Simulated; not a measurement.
Molecular dynamics of FH$_{3}$NOSi

Input:

```yaml
crystal:
  periodic: [false, false, false]
  atoms:
    - { symbol: "N", position_ang: [-0.749436, 0.752467, -1.022973] }
    - { symbol: Si, position_ang: [-0.073009, -0.131552, 0.248395] }
    - { symbol: O, position_ang: [1.524733, -0.430882, 0.334363] }
    - { symbol: F, position_ang: [-0.861308, -1.461256, 0.361712] }
    - { symbol: H, position_ang: [-0.736187, 1.749105, -0.678516] }
    - { symbol: H, position_ang: [-0.552311, 0.774996, 1.361567] }
    - { symbol: H, position_ang: [1.957922, -1.250825, 0.210829] }
magnetization:
  spin_polarized: true
  initial_magnetization: 1
basis:
  gaussian: { orbitals: def2-SVP }
hamiltonian:
  xc: pbe0
md:
  timestep: 0.5
  n_steps: 250
  ensemble: nvt_langevin
  temperature: 700.0
  initial_velocities: maxwell_boltzmann
  seed: 994056
  friction: 0.001
  temperature_schedule:
    - { n_steps: 62, end_temperature: 700.0 }
    - { n_steps: 188, end_temperature: 2100.0 }
```

Launched with:

```bash
$ dft run input.yaml --threads 2 --pin off --max-ram 3072MiB --backend cpu --events-out ev --progress --plain --runs-dir out
```

It goes on from the last frame of an earlier run, with new velocities.

Output, in part (one step line in 3, the closing report, with atoms numbered from 0):

```
md step     0: t =     0.00 fs  T =   600.0 K (target 700.0 K)  F+E_penalty+E_count = -14163.93268500 eV  E_kin = 0.542892 eV  (49 SCF iters)
md step     3: t =     1.50 fs  T =   626.3 K (target 700.0 K)  F+E_penalty+E_count = -14163.93703203 eV  E_kin = 0.566673 eV  (41 SCF iters)
md step     6: t =     3.00 fs  T =   658.3 K (target 700.0 K)  F+E_penalty+E_count = -14163.96519367 eV  E_kin = 0.595684 eV  (39 SCF iters)
md step     9: t =     4.50 fs  T =   657.6 K (target 700.0 K)  F+E_penalty+E_count = -14163.96558759 eV  E_kin = 0.595021 eV  (39 SCF iters)
md step    12: t =     6.00 fs  T =   683.8 K (target 700.0 K)  F+E_penalty+E_count = -14163.97299158 eV  E_kin = 0.618680 eV  (39 SCF iters)
md step    15: t =     7.50 fs  T =   714.4 K (target 700.0 K)  F+E_penalty+E_count = -14164.02645916 eV  E_kin = 0.646417 eV  (42 SCF iters)
md step    18: t =     9.00 fs  T =   708.3 K (target 700.0 K)  F+E_penalty+E_count = -14164.06619650 eV  E_kin = 0.640844 eV  (40 SCF iters)
md step    21: t =    10.50 fs  T =   682.5 K (target 700.0 K)  F+E_penalty+E_count = -14164.05186267 eV  E_kin = 0.617546 eV  (42 SCF iters)
md step    24: t =    12.00 fs  T =   683.5 K (target 700.0 K)  F+E_penalty+E_count = -14164.03925317 eV  E_kin = 0.618450 eV  (51 SCF iters)
md step    27: t =    13.50 fs  T =   769.8 K (target 700.0 K)  F+E_penalty+E_count = -14164.11137708 eV  E_kin = 0.696575 eV  (38 SCF iters)
md step    30: t =    15.00 fs  T =   816.3 K (target 700.0 K)  F+E_penalty+E_count = -14164.14068909 eV  E_kin = 0.738618 eV  (37 SCF iters)
md step    33: t =    16.50 fs  T =   749.8 K (target 700.0 K)  F+E_penalty+E_count = -14164.06985009 eV  E_kin = 0.678476 eV  (39 SCF iters)
md step    36: t =    18.00 fs  T =   725.2 K (target 700.0 K)  F+E_penalty+E_count = -14164.03634061 eV  E_kin = 0.656172 eV  (41 SCF iters)
md step    39: t =    19.50 fs  T =   603.9 K (target 700.0 K)  F+E_penalty+E_count = -14163.92929185 eV  E_kin = 0.546415 eV  (37 SCF iters)
md step    42: t =    21.00 fs  T =   473.0 K (target 700.0 K)  F+E_penalty+E_count = -14163.82240679 eV  E_kin = 0.427965 eV  (40 SCF iters)
md step    45: t =    22.50 fs  T =   519.9 K (target 700.0 K)  F+E_penalty+E_count = -14163.85244195 eV  E_kin = 0.470455 eV  (43 SCF iters)
md step    48: t =    24.00 fs  T =   533.9 K (target 700.0 K)  F+E_penalty+E_count = -14163.85864617 eV  E_kin = 0.483056 eV  (41 SCF iters)
md step    51: t =    25.50 fs  T =   447.9 K (target 700.0 K)  F+E_penalty+E_count = -14163.77083241 eV  E_kin = 0.405249 eV  (42 SCF iters)
md step    54: t =    27.00 fs  T =   521.9 K (target 700.0 K)  F+E_penalty+E_count = -14163.83161556 eV  E_kin = 0.472205 eV  (44 SCF iters)
md step    57: t =    28.50 fs  T =   553.4 K (target 700.0 K)  F+E_penalty+E_count = -14163.87745372 eV  E_kin = 0.500733 eV  (43 SCF iters)
md step    60: t =    30.00 fs  T =   543.0 K (target 700.0 K)  F+E_penalty+E_count = -14163.87312457 eV  E_kin = 0.491338 eV  (39 SCF iters)
md step    63: t =    31.50 fs  T =   657.1 K (target 703.7 K)  F+E_penalty+E_count = -14163.95732063 eV  E_kin = 0.594589 eV  (41 SCF iters)
md step    66: t =    33.00 fs  T =   689.4 K (target 726.1 K)  F+E_penalty+E_count = -14164.01100026 eV  E_kin = 0.623768 eV  (39 SCF iters)
md step    69: t =    34.50 fs  T =   619.5 K (target 748.4 K)  F+E_penalty+E_count = -14163.95530794 eV  E_kin = 0.560498 eV  (39 SCF iters)
md step    72: t =    36.00 fs  T =   689.0 K (target 770.7 K)  F+E_penalty+E_count = -14164.00153503 eV  E_kin = 0.623461 eV  (38 SCF iters)
md step    75: t =    37.50 fs  T =   729.1 K (target 793.1 K)  F+E_penalty+E_count = -14164.03912098 eV  E_kin = 0.659741 eV  (35 SCF iters)
md step    78: t =    39.00 fs  T =   622.6 K (target 815.4 K)  F+E_penalty+E_count = -14163.96506579 eV  E_kin = 0.563374 eV  (37 SCF iters)
md step    81: t =    40.50 fs  T =   574.6 K (target 837.8 K)  F+E_penalty+E_count = -14163.93216717 eV  E_kin = 0.519881 eV  (38 SCF iters)
md step    84: t =    42.00 fs  T =   561.3 K (target 860.1 K)  F+E_penalty+E_count = -14163.92040944 eV  E_kin = 0.507916 eV  (38 SCF iters)
md step    87: t =    43.50 fs  T =   479.1 K (target 882.4 K)  F+E_penalty+E_count = -14163.85588438 eV  E_kin = 0.433516 eV  (40 SCF iters)
md step    90: t =    45.00 fs  T =   404.1 K (target 904.8 K)  F+E_penalty+E_count = -14163.79441956 eV  E_kin = 0.365683 eV  (41 SCF iters)
md step    93: t =    46.50 fs  T =   421.4 K (target 927.1 K)  F+E_penalty+E_count = -14163.80789763 eV  E_kin = 0.381287 eV  (39 SCF iters)
md step    96: t =    48.00 fs  T =   409.0 K (target 949.5 K)  F+E_penalty+E_count = -14163.81158881 eV  E_kin = 0.370060 eV  (38 SCF iters)
md step    99: t =    49.50 fs  T =   412.7 K (target 971.8 K)  F+E_penalty+E_count = -14163.85214088 eV  E_kin = 0.373379 eV  (44 SCF iters)
md step   102: t =    51.00 fs  T =   529.4 K (target 994.1 K)  F+E_penalty+E_count = -14163.95047602 eV  E_kin = 0.479007 eV  (39 SCF iters)
md step   105: t =    52.50 fs  T =   628.8 K (target 1016.5 K)  F+E_penalty+E_count = -14164.03924503 eV  E_kin = 0.568968 eV  (42 SCF iters)
md step   108: t =    54.00 fs  T =   602.0 K (target 1038.8 K)  F+E_penalty+E_count = -14164.00367075 eV  E_kin = 0.544731 eV  (40 SCF iters)
md step   111: t =    55.50 fs  T =   585.8 K (target 1061.2 K)  F+E_penalty+E_count = -14164.00106478 eV  E_kin = 0.530030 eV  (39 SCF iters)
md step   114: t =    57.00 fs  T =   583.0 K (target 1083.5 K)  F+E_penalty+E_count = -14164.00212434 eV  E_kin = 0.527506 eV  (40 SCF iters)
md step   117: t =    58.50 fs  T =   490.1 K (target 1105.9 K)  F+E_penalty+E_count = -14163.92752781 eV  E_kin = 0.443448 eV  (39 SCF iters)
md step   120: t =    60.00 fs  T =   469.6 K (target 1128.2 K)  F+E_penalty+E_count = -14163.88338324 eV  E_kin = 0.424938 eV  (39 SCF iters)
md step   123: t =    61.50 fs  T =   457.1 K (target 1150.5 K)  F+E_penalty+E_count = -14163.86145956 eV  E_kin = 0.413584 eV  (38 SCF iters)
md step   126: t =    63.00 fs  T =   347.2 K (target 1172.9 K)  F+E_penalty+E_count = -14163.73695503 eV  E_kin = 0.314114 eV  (39 SCF iters)
md step   129: t =    64.50 fs  T =   323.8 K (target 1195.2 K)  F+E_penalty+E_count = -14163.71923956 eV  E_kin = 0.293018 eV  (39 SCF iters)
md step   132: t =    66.00 fs  T =   448.6 K (target 1217.6 K)  F+E_penalty+E_count = -14163.80315676 eV  E_kin = 0.405929 eV  (40 SCF iters)
md step   135: t =    67.50 fs  T =   397.0 K (target 1239.9 K)  F+E_penalty+E_count = -14163.75872161 eV  E_kin = 0.359202 eV  (39 SCF iters)
md step   138: t =    69.00 fs  T =   387.2 K (target 1262.2 K)  F+E_penalty+E_count = -14163.75187432 eV  E_kin = 0.350360 eV  (40 SCF iters)
md step   141: t =    70.50 fs  T =   526.4 K (target 1284.6 K)  F+E_penalty+E_count = -14163.86401528 eV  E_kin = 0.476321 eV  (40 SCF iters)
md step   144: t =    72.00 fs  T =   599.2 K (target 1306.9 K)  F+E_penalty+E_count = -14163.92065104 eV  E_kin = 0.542206 eV  (39 SCF iters)
md step   147: t =    73.50 fs  T =   655.8 K (target 1329.3 K)  F+E_penalty+E_count = -14163.97833339 eV  E_kin = 0.593363 eV  (39 SCF iters)
md step   150: t =    75.00 fs  T =   845.1 K (target 1351.6 K)  F+E_penalty+E_count = -14164.13195409 eV  E_kin = 0.764679 eV  (38 SCF iters)
md step   153: t =    76.50 fs  T =   836.1 K (target 1373.9 K)  F+E_penalty+E_count = -14164.11414010 eV  E_kin = 0.756564 eV  (37 SCF iters)
md step   156: t =    78.00 fs  T =   671.5 K (target 1396.3 K)  F+E_penalty+E_count = -14164.01971074 eV  E_kin = 0.607587 eV  (40 SCF iters)
md step   159: t =    79.50 fs  T =   651.3 K (target 1418.6 K)  F+E_penalty+E_count = -14164.01933295 eV  E_kin = 0.589319 eV  (41 SCF iters)
md step   162: t =    81.00 fs  T =   560.2 K (target 1441.0 K)  F+E_penalty+E_count = -14163.97735597 eV  E_kin = 0.506883 eV  (40 SCF iters)
md step   165: t =    82.50 fs  T =   408.0 K (target 1463.3 K)  F+E_penalty+E_count = -14163.84759432 eV  E_kin = 0.369202 eV  (42 SCF iters)
md step   168: t =    84.00 fs  T =   396.8 K (target 1485.6 K)  F+E_penalty+E_count = -14163.83746878 eV  E_kin = 0.359015 eV  (40 SCF iters)
md step   171: t =    85.50 fs  T =   431.3 K (target 1508.0 K)  F+E_penalty+E_count = -14163.86853164 eV  E_kin = 0.390258 eV  (39 SCF iters)
md step   174: t =    87.00 fs  T =   484.9 K (target 1530.3 K)  F+E_penalty+E_count = -14163.91067260 eV  E_kin = 0.438786 eV  (40 SCF iters)
md step   177: t =    88.50 fs  T =   659.5 K (target 1552.7 K)  F+E_penalty+E_count = -14164.04685125 eV  E_kin = 0.596744 eV  (40 SCF iters)
md step   180: t =    90.00 fs  T =   815.9 K (target 1575.0 K)  F+E_penalty+E_count = -14164.16259200 eV  E_kin = 0.738287 eV  (39 SCF iters)
md step   183: t =    91.50 fs  T =   813.7 K (target 1597.3 K)  F+E_penalty+E_count = -14164.15933324 eV  E_kin = 0.736295 eV  (41 SCF iters)
md step   186: t =    93.00 fs  T =   743.9 K (target 1619.7 K)  F+E_penalty+E_count = -14164.15556578 eV  E_kin = 0.673125 eV  (38 SCF iters)
md step   189: t =    94.50 fs  T =   697.2 K (target 1642.0 K)  F+E_penalty+E_count = -14164.13843767 eV  E_kin = 0.630835 eV  (38 SCF iters)
md step   192: t =    96.00 fs  T =   616.9 K (target 1664.4 K)  F+E_penalty+E_count = -14164.04059563 eV  E_kin = 0.558194 eV  (37 SCF iters)
md step   195: t =    97.50 fs  T =   499.3 K (target 1686.7 K)  F+E_penalty+E_count = -14163.93871046 eV  E_kin = 0.451795 eV  (37 SCF iters)
md step   198: t =    99.00 fs  T =   471.7 K (target 1709.0 K)  F+E_penalty+E_count = -14163.91450752 eV  E_kin = 0.426831 eV  (39 SCF iters)
md step   201: t =   100.50 fs  T =   511.9 K (target 1731.4 K)  F+E_penalty+E_count = -14163.94542755 eV  E_kin = 0.463190 eV  (40 SCF iters)
md step   204: t =   102.00 fs  T =   544.8 K (target 1753.7 K)  F+E_penalty+E_count = -14163.95661148 eV  E_kin = 0.492907 eV  (39 SCF iters)
md step   207: t =   103.50 fs  T =   621.2 K (target 1776.1 K)  F+E_penalty+E_count = -14164.01571486 eV  E_kin = 0.562097 eV  (43 SCF iters)
md step   210: t =   105.00 fs  T =   672.5 K (target 1798.4 K)  F+E_penalty+E_count = -14164.03384252 eV  E_kin = 0.608471 eV  (41 SCF iters)
md step   213: t =   106.50 fs  T =   697.4 K (target 1820.7 K)  F+E_penalty+E_count = -14164.03234648 eV  E_kin = 0.630979 eV  (42 SCF iters)
md step   216: t =   108.00 fs  T =   852.8 K (target 1843.1 K)  F+E_penalty+E_count = -14164.09865439 eV  E_kin = 0.771611 eV  (53 SCF iters)
md step   219: t =   109.50 fs  T =   852.9 K (target 1865.4 K)  F+E_penalty+E_count = -14164.08786554 eV  E_kin = 0.771694 eV  (53 SCF iters)
md step   222: t =   111.00 fs  T =   744.2 K (target 1887.8 K)  F+E_penalty+E_count = -14163.98610549 eV  E_kin = 0.673343 eV  (43 SCF iters)
md step   225: t =   112.50 fs  T =   695.5 K (target 1910.1 K)  F+E_penalty+E_count = -14163.93294167 eV  E_kin = 0.629328 eV  (44 SCF iters)
md step   228: t =   114.00 fs  T =   590.2 K (target 1932.4 K)  F+E_penalty+E_count = -14163.82675736 eV  E_kin = 0.534067 eV  (40 SCF iters)
md step   231: t =   115.50 fs  T =   519.0 K (target 1954.8 K)  F+E_penalty+E_count = -14163.77521967 eV  E_kin = 0.469646 eV  (35 SCF iters)
md step   234: t =   117.00 fs  T =   597.2 K (target 1977.1 K)  F+E_penalty+E_count = -14163.84745787 eV  E_kin = 0.540369 eV  (39 SCF iters)
md step   237: t =   118.50 fs  T =   689.9 K (target 1999.5 K)  F+E_penalty+E_count = -14163.90490876 eV  E_kin = 0.624190 eV  (39 SCF iters)
md step   240: t =   120.00 fs  T =   746.7 K (target 2021.8 K)  F+E_penalty+E_count = -14163.96259096 eV  E_kin = 0.675638 eV  (40 SCF iters)
md step   243: t =   121.50 fs  T =   843.8 K (target 2044.1 K)  F+E_penalty+E_count = -14164.10234140 eV  E_kin = 0.763499 eV  (41 SCF iters)
md step   246: t =   123.00 fs  T =   890.7 K (target 2066.5 K)  F+E_penalty+E_count = -14164.18545647 eV  E_kin = 0.805921 eV  (40 SCF iters)
md step   249: t =   124.50 fs  T =   924.3 K (target 2088.8 K)  F+E_penalty+E_count = -14164.22094965 eV  E_kin = 0.836289 eV  (38 SCF iters)
md step   250: t =   125.00 fs  T =   927.6 K (target 2096.3 K)  F+E_penalty+E_count = -14164.22312764 eV  E_kin = 0.839323 eV  (48 SCF iters)
Total energy: -14164.22314904 eV, -520.5255998718 hartree
Atom 0 at    -0.490808     0.899536    -0.983838 Å, force    -0.706705     1.739410    -0.457082 eV/Å
Atom 1 at     0.048166    -0.035415     0.363446 Å, force    -0.044426    -0.053487     0.531501 eV/Å
Atom 2 at     1.646547    -0.466765     0.371473 Å, force    -0.437497    -0.547404    -0.405999 eV/Å
Atom 3 at    -0.792821    -1.403388     0.093937 Å, force     0.036649     0.038259     0.482853 eV/Å
Atom 4 at    -1.083970     1.738798    -0.689358 Å, force     0.834579    -1.251938    -0.456095 eV/Å
Atom 5 at    -0.281045     0.722945     1.617843 Å, force     0.189183    -0.604456    -0.003064 eV/Å
Atom 6 at     1.764425    -1.313795    -0.106689 Å, force     0.128217     0.679617     0.307886 eV/Å
Dipole moment:    -0.025292     0.121980     0.139463 e Å
```

The run went to its last step. The schedule's set-point averaged 1635 K over the second half and the system 626 K, so it lags behind the ramp. A run of 0.12 ps of so small a system gives no equilibrium averages.

The same pairs are bonded in the first frame and the last. Pairs count as bonded within 1.25 times the sum of covalent radii (0.12 Å more for H–H).

Last frame:

```xyz
7
Properties=species:S:1:pos:R:3
N -0.491 0.899 -0.984
Si 0.048 -0.035 0.363
O 1.647 -0.467 0.371
F -0.793 -1.403 0.094
H -1.084 1.739 -0.689
H -0.281 0.723 1.618
H 1.764 -1.314 -0.107
```

Run time: 14 min on 2 threads of Arm Neoverse N1, with other jobs on the host, peak memory 0.19 GiB.
